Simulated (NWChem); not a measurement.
```json
[
 {"": "A", "SMILES": "[GaH2][SeH]", "formula": "GaH3Se", "geometry optimised at": "PBE0/def2-SVP"},
 {"": "B", "SMILES": "[AsH3]", "formula": "AsH3", "geometry optimised at": "PBE0/def2-SVP"},
 {"": "C", "SMILES": "[Sb]#[Sb]", "formula": "Sb2", "geometry optimised at": "PBE0/def2-SVP"},
 {"": "D", "SMILES": "C(=C)Br", "formula": "C2H3Br", "geometry optimised at": "B3LYP/6-31G* (spherical d)"}
]
```

Question: Rank by static isotropic polarisability, lowest first, as NWChem gives it at Hartree-Fock/def2-SVPD; def2 core potentials past Kr.

Answer: B (34.0 bohr³), D (46.8 bohr³), A (57.7 bohr³), C (94.2 bohr³)
